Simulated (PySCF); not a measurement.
**Calculated properties of `C(O)P1(=O)CCSCC1`**

Compound: C5H11O2PS.
Numbering: `[O:1]=[P:2]1([CH2:3][OH:4])[CH2:5][CH2:6][S:7][CH2:8][CH2:9]1` (hydrogens: H10, H11 on C3; H12 on O4; H13, H14 on C5; H15, H16 on C6; H17, H18 on C8; H19, H20 on C9)

Some functional groups and rings: alcohol, sulfide, phosphine oxide and P=O bond.

PBE0-D3(BJ)/def2-SVP geometry optimisation, gas phase (PySCF):

```
Point group                  : C1
Rotational constants A, B, C : 2.499, 0.767, 0.699 GHz
```

CAM-B3LYP/def2-SVPD ground state, ΔSCF and vertical TDDFT (core frozen in the response) (PySCF):

```
Dipole moment                                                     : 3.23 D
HOMO energy                                                       : -8.15 eV
LUMO energy                                                       : 0.93 eV
HOMO–LUMO gap                                                     : 9.08 eV
Lowest singlet excitation                                         : 5.61 eV (221 nm, f = 0.000)
Strongest line among the 10 lowest singlet transitions            : S9 at 7.61 eV (163 nm, f = 0.048)
Lowest triplet excitation (Tamm–Dancoff)                          : 5.17 eV
Static isotropic polarisability                                   : 106.0 au
Vertical ionisation energy                                        : 8.93 eV
Electronic spatial extent ⟨r²⟩ about the centre of nuclear charge : 1720 bohr²
```

B97-2/pcSseg-1 ground state and GIAO shieldings, non-relativistic (PySCF):

```
13C chemical shifts (computed TMS as zero) by class         : 60.2 (C3), 30.3 (C5/C9), 29.5 (C6/C8) ppm
1H chemical shifts (computed TMS as zero) by class          : 3.42 (H15/H18), 3.39 (H10/H11), 2.52 (H12), 2.41 (H16/H17), 1.83 (H14/H19), 1.22 (H13/H20) ppm
Isotropic shieldings of nuclei other than C and H, by class : 266 (O1), 335 (O4), 304 (P2), 492 (S7) ppm
```

Monoisotopic mass (most abundant isotopes): 166.0217 u.

No computed singlet falls in the visible range (750 to 380 nm, 1.65 to 3.26 eV); S1 lies 2.35 eV above its blue end. The vertical singlet–triplet gap S1 − T1 is 0.44 eV (TDDFT singlet less Tamm–Dancoff triplet; S1: HOMO→LUMO+1, weight 0.73; T1: HOMO→LUMO+1, weight 0.64). A dipole of 3.23 D is allowed in C1, and pure rotational transitions are dipole-allowed. The 10 singlets span 5.61 to 7.74 eV, and their oscillator strengths add up to 0.17. S1 lies 3.47 eV below the HOMO–LUMO gap; its leading configuration is HOMO→LUMO+1, weight 0.73. The largest Löwdin shares of the HOMO are 0.69 on S7, 0.09 on C6 and 0.09 on C8. In atomic units the dipole is 1.27 e·bohr (1 au = 2.5417 D). The ΔSCF ionisation energy exceeds −ε(HOMO) by 0.78 eV with CAM-B3LYP.

 NMR classes are plain means over equivalent atoms (diastereotopic ones count apart unless rotation or inversion swaps them), as if these changed places fast; in this geometry the members of some classes differ.

One conformer stands for the species.

Wall time of the runs with 20 atoms in the input: B97-2/pcSseg-1 NMR shielding, 76 s; PBE0-D3(BJ)/def2-SVP geometry optimisation, 5.6 min; TDDFT CAM-B3LYP/def2-SVPD, 13 min. They ran on one thread (processor not recorded). The times give a sense of scale, and aren't a controlled comparison.
